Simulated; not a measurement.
Calculated with an electronic-structure code (gas phase, PBE0-D4/def2-TZVP geometries, no zero-point term in ΔE). CBS: MP2 limit from def2 TZ/QZ plus the TZ coupled-cluster correction, frozen cores. DFT in def2-TZVPP. HSE06 is defined as in plane-wave codes. For Br outer-core shells are correlated without core-valence functions, which leaves a few kJ/mol of doubt a bond. Scalar relativity is left out up to krypton. One conformer a species, not always the lowest. Close contacts that the SMILES don't draw, and that count in the energies: O···B 1.68 Å in `BCO`.

Consider the redistribution: `CB(Cl)Br` + `BCO` → `ClBBr` + `CBCO`.

```
        level  ΔE (eV)
    r2SCAN-D4     0.07
        HSE06     0.03
HF/def2-TZVPP    -0.25
HF/def2-QZVPP    -0.26
```

Problem. What does CCSD(T)/CBS give? (Best estimate.)

Solution. The program gave: +0.04 eV. The listed levels differ from it by 0.03, -0.01, -0.29, -0.30 eV.

Largest T1 diagnostic among the species: 0.012.

Leaving LDA and LC-ωPBE aside and taking each functional with its dispersion term where it has one, the values, not all of them listed here, spread over 0.15 eV, from BHLYP-D4 to PBE-D4. LDA lies +0.11 eV from PBE without D4. In def2-TZVPP, CCSD(T) changes the Hartree–Fock value by +0.33 eV (the triples alone add +0.06 eV) and MP2 changes it by +0.39 eV.

CCSD(T)/CBS has its own doubt, a few kJ/mol and more with outer-core shells, so smaller differences from it don't rank the levels.

Wall-clock times of runs on species here (4 to 11 atoms): PBE-D4/def2-TZVPP single point (4 runs), 1.2 to 4.1 s each; PBE0-D4/def2-TZVP vibrational analysis (4 runs), 21 s to 3.1 min each. They ran on 2 threads of Arm Neoverse V2 (where recorded). Some hosts were shared, and the program was a development build.
